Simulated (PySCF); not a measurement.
C2H7BeNSe (SMILES C[N](C)[Be][SeH]), singlet, at a GFN2-xTB geometry (such geometries of metal compounds can be far from the true shape).

Input for PySCF:
```python
from pyscf import gto, scf, dft, solvent

mol = gto.Mole()
mol.atom = '''
    Be    0.04555475    0.25016084   -0.09540797
    N     0.11064424    1.63826787   -0.66170072
    C     0.36990636    1.95723650   -2.05291409
    C    -0.05442653    2.85794224    0.10613948
    H    -0.46091394    2.53304687   -2.47391088
    H     1.28356352    2.55405620   -2.14455820
    H     0.48933957    1.04311534   -2.62765499
    H     0.85202430    3.47005840    0.05116203
    H    -0.89091794    3.44579036   -0.28600199
    H    -0.25250950    2.61779349    1.14695675
    Se   -0.14790174   -1.61854400    0.64614993
    H     1.15846549   -1.99295553    1.05909437
'''
mol.basis = '6-31g'
mol.verbose = 3
mol.build()

mf = dft.RKS(mol)
mf.xc = 'pbe'
mf = mf.PCM()
mf.with_solvent.method = 'IEF-PCM'
mf.with_solvent.eps = 1.8819
mf.kernel()
```

Problem. Predict the HOMO energy from PBE/6-31G, IEF-PCM(n-hexane) run with PySCF.

Solution. -4.98 eV

Problem. Give the Mulliken (on the basis functions themselves) charges in atom order at the level PBE/6-31G, IEF-PCM(n-hexane).

Solution. Be1 0.37, N2 -0.53, C3 -0.31, C4 -0.31, H5 0.16, H6 0.15, H7 0.17, H8 0.15, H9 0.16, H10 0.17, Se11 -0.19, H12 0.03

Problem. Predict the total energy from PBE/6-31G, IEF-PCM(n-hexane).

Solution. -2550.543087 Ha
